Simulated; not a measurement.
Two isomers of CH6BClSSi: A = `S[SiH2]BCCl`, B = `BS[SiH](C)Cl`.

Program: an electronic-structure code. Geometries: PBE0-D4/def2-TZVP. ΔE: electronic, gas phase. CCSD(T)/CBS adds triple-zeta CCSD(T) − MP2 to the extrapolated MP2 energy (def2 sets, frozen cores). Functionals use def2-TZVPP. B3LYP here is the variant with VWN-RPA as its local correlation; programs differ in this. One conformer a species, not always the lowest. Close contacts that the SMILES don't draw, and that count in the energies: Cl···B 2.14 Å in `S[SiH2]BCCl`.

A:

```xyz
11

S     1.217   -1.241    1.715
Si    1.383    0.408    0.336
B    -0.335    0.742   -0.651
C    -1.653    0.076   -0.159
Cl   -1.058   -1.118   -1.414
H     0.906   -2.142    0.768
H     2.547    0.203   -0.570
H     1.699    1.561    1.226
H    -0.400    1.523   -1.554
H    -2.623    0.439   -0.488
H    -1.682   -0.451    0.791
```

B:

Z-matrix (Å, degrees):
```
Si
S 1 2.153
Cl 1 2.056 2 106.6
C 1 1.852 2 111.5 3 -119.2
H 1 1.480 2 108.9 3 115.9
B 2 1.773 1 97.3 3 -169.1
H 4 1.092 1 110.4 2 58.0
H 4 1.092 1 110.2 2 -62.1
H 4 1.093 1 110.1 2 178.0
H 6 1.192 2 117.3 1 -178.5
H 6 1.196 2 121.4 1 1.6
```

Which is lower in electronic energy at CCSD(T)/CBS, and by how much? (Estimate.)

The calculation gave: B, by 266.3 kJ/mol.

Give E(B) − E(A) in kJ/mol with B3LYP-D4, CCSD(T)/def2-TZVPP, CCSD/def2-TZVPP, HF/def2-TZVPP, PBE-D4, B3LYP, B2PLYP. (Estimate.)

The calculation gave: B3LYP-D4 -264.8, CCSD(T)/def2-TZVPP -263.4, CCSD/def2-TZVPP -266.9, HF/def2-TZVPP -287.6, PBE-D4 -248.4, B3LYP -265.9, B2PLYP -270.2. None reverses the order clearly.

Largest T1 diagnostic: 0.012.

In def2-TZVPP, CCSD(T) changes the Hartree–Fock value by +24.2 kJ/mol (the triples alone add +3.5 kJ/mol) and MP2 changes it by +12.7 kJ/mol. From PBE to PBE0 (25 % exact exchange), in def2-TZVPP and without D4, E(B) − E(A) moves by −8.7 kJ/mol.

Wall-clock times of runs on species here (11 atoms): PBE-D4/def2-TZVPP single point (2 runs), 2.6 to 3.4 s each; PBE0-D4/def2-TZVPP single point (2 runs), 3.5 to 4.4 s each; B3LYP-D4/def2-TZVPP single point (2 runs), 5.5 to 7.5 s each; PBE0-D4/def2-TZVP relaxation (2 runs), 27 to 45 s each; PBE0-D4/def2-TZVP vibrational analysis, 1.8 min; CCSD(T)/def2-TZVPP single point (2 runs), 2.4 to 3.3 min each. They ran on 4 threads of Arm Neoverse V1 or Arm Neoverse V2 (where recorded). Some hosts were shared, so the times are rough. The program was a development build.
